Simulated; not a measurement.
Reactions of C4H8O2 (`CCC(=O)OC`).

Isolated molecules relaxed with PBE0-D4/def2-TZVP; ΔE leaves out vibrations. CBS: MP2 limit from def2 TZ/QZ plus the TZ coupled-cluster correction, frozen cores. This one scheme is used for every species. For Ge, Se, V outer-core shells are correlated without core-valence functions, which leaves a few kJ/mol of doubt a bond. Scalar relativity is left out up to krypton. One conformer a species, not always the lowest.

(1) Order these by ΔE at CCSD(T)/CBS, lowest first. (An estimate is asked.)
A. `CCC(=O)OC` + `[O]=[V]([OH])([OH])[F]` → `C[O][V](=[O])([OH])[F]` + `COC(C)=O`
B. `CCC(=O)OC` + `C#C[SeH]` → `C#C[Se]C` + `COC(C)=O`
C. `CCC(=O)OC` + `[OH][Al]([F])[F]` → `CC[O][Al]([F])[F]` + `COC=O`
D. `CCC(=O)OC` + `O[SiH]([SiH3])Cl` → `C[Si](O)([SiH3])Cl` + `CCC(=O)O`
E. `CCC(=O)OC` + `BN[SiH2]Cl` → `BN(CC)[SiH2]Cl` + `COC=O`
F. `CCC(=O)OC` + `C#CO` → `C#COC(=O)OC` + `CC`
G. `CCC(=O)OC` + `[OH][GeH2][SH]` → `C[O][GeH2][SH]` + `CCC(=O)O`

Largest T1 diagnostic: 0.032, for `[O]=[V]([OH])([OH])[F]`, so its coupled-cluster energy is less sure.

Results:

(1) D (-0.99 eV), B (-0.07 eV), G (+0.12 eV), F (+0.20 eV), A (+0.41 eV), E (+0.56 eV), C (+0.82 eV).

Wall times of runs on species here: PBE0-D4/def2-TZVP vibrational analysis (17 runs), 10 s to 3.6 min each. They ran on 2 to 4 threads of various AMD EPYC, Arm Neoverse and Intel Xeon processors (where recorded), plus one NVIDIA H100 GPU for 2 of the runs. Some shared hosts and GPUs; development build.
